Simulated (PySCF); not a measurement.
Zero-point energy (kcal/mol) of eight silicon and germanium compounds: PBE-D3(BJ) beside ωB97X-D3(BJ), computed with PySCF for isolated molecules in the bases named; differences from unrounded values. The eight are the first of their class met in an unordered collection, after screening for sound electronic states; none was chosen by its value. Each level has its own optimised geometry.

```json
[
 {"molecule": "C3H5NOSi, SMILES O[Si@H]1C=CN=C1", "basis": "def2-SVP", "ωB97X-D3(BJ)": "48.88"},
 {"molecule": "CH9NSi2, SMILES CN([SiH3])[SiH3]", "basis": "def2-SVP", "ωB97X-D3(BJ)": "60.05"},
 {"molecule": "C₄H₃FSi, SMILES C([SiH](C#C)F)#C", "basis": "def2-SVP", "ωB97X-D3(BJ)": "32.23"},
 {"molecule": "Si(F)2(GeH3)(OH) (F₂GeH₄OSi), SMILES [Si](O)(F)(F)[GeH3]", "basis": "def2-SVP", "ωB97X-D3(BJ)": "28.04"},
 {"molecule": "C₂H₉NOSi₂, SMILES [Si@@H]1(O)CN(C)[SiH2]1", "basis": "def2-SVP", "ωB97X-D3(BJ)": "70.74"},
 {"molecule": "C4H5NSi, SMILES N#CC1=CC[SiH2]1", "basis": "def2-SVP", "ωB97X-D3(BJ)": "47.64"},
 {"molecule": "Ge(F)2(SH)2 (F₂GeH₂S₂), SMILES [SH][Ge]([F])([SH])[F]", "basis": "def2-SVP", "ωB97X-D3(BJ)": "15.37"},
 {"molecule": "Ge(OH)3(NH2) (GeH5NO3), SMILES [NH2][Ge]([OH])([OH])[OH]", "basis": "def2-SVP", "ωB97X-D3(BJ)": "42.53"}
]
```

### Question
Estimate the PBE-D3(BJ) values and say how PBE-D3(BJ) differs from ωB97X-D3(BJ) over the set. (The exact figures need the calculation; the answer reports its results.)

### Answer

| molecule | PBE-D3(BJ) | difference |
|---|---|---|
| C3H5NOSi, SMILES O[Si@H]1C=CN=C1 | 46.54 | -2.34 |
| CH9NSi2, SMILES CN([SiH3])[SiH3] | 57.39 | -2.66 |
| C₄H₃FSi, SMILES C([SiH](C#C)F)#C | 30.71 | -1.52 |
| Si(F)2(GeH3)(OH) (F₂GeH₄OSi), SMILES [Si](O)(F)(F)[GeH3] | 26.67 | -1.37 |
| C₂H₉NOSi₂, SMILES [Si@@H]1(O)CN(C)[SiH2]1 | 67.43 | -3.31 |
| C4H5NSi, SMILES N#CC1=CC[SiH2]1 | 45.38 | -2.27 |
| Ge(F)2(SH)2 (F₂GeH₂S₂), SMILES [SH][Ge]([F])([SH])[F] | 14.45 | -0.93 |
| Ge(OH)3(NH2) (GeH5NO3), SMILES [NH2][Ge]([OH])([OH])[OH] | 40.77 | -1.76 |
PBE-D3(BJ) lies below ωB97X-D3(BJ) in 8 and above it in 0 of the eight; the mean signed difference is -2.02 and the largest -3.31 kcal/mol.
